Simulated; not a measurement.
Starting geometry of a relaxation: PbH2, start shape: linear.

```xyz
3

Pb     0.0000     0.0000     0.0000
H      0.0000     0.0000     1.7580
H      0.0000     0.0000    -1.7580
```
Charge 0, spin multiplicity 1.

The numbers are results of frozen-core CCSD(T)/def2-TZVP with def2 ECPs, restricted, not measurements.

After 4 energy evaluations the energy has fallen by 2.59 kcal/mol and the intended bonds are there, in a shape that is linear. The end point (D∞h): saddle of order 2, 2363i, 2363i cm⁻¹. The lowest imaginary mode moves mainly H2, H3. The symmetry of the start probably held the run here.
Displaced along the imaginary mode, the structure relaxes by a further 77.7 kcal/mol and now the bonds are those of the previous point, in a shape that is bent, 90° (now against before: H–Pb 1.84 against 1.66 Å; sorted bond angles differing by up to 90°). The end point (C2v): minimum.

Final distances Pb1–H2 1.841 Å, Pb1–H3 1.841 Å; angles at Pb1 90°.

Frozen orbitals beyond the core potentials: 4. Spin–orbit coupling is left out, which matters for heavy atoms. At the first point: The log notes that the restricted HF determinant, a minimum among restricted ones, is lowered by spin polarisation, as is common in HF with low-lying triplets, stretched bonds or diradicals. Bonds are judged by distance (1.2 times the sum of covalent radii, 1.32 for bridging hydrogen, 1.5 where pieces are held stiffly; atoms across a flat four-ring of two O, N, S or halogen bridges, and doubly bridged s-block atoms, are not joined).
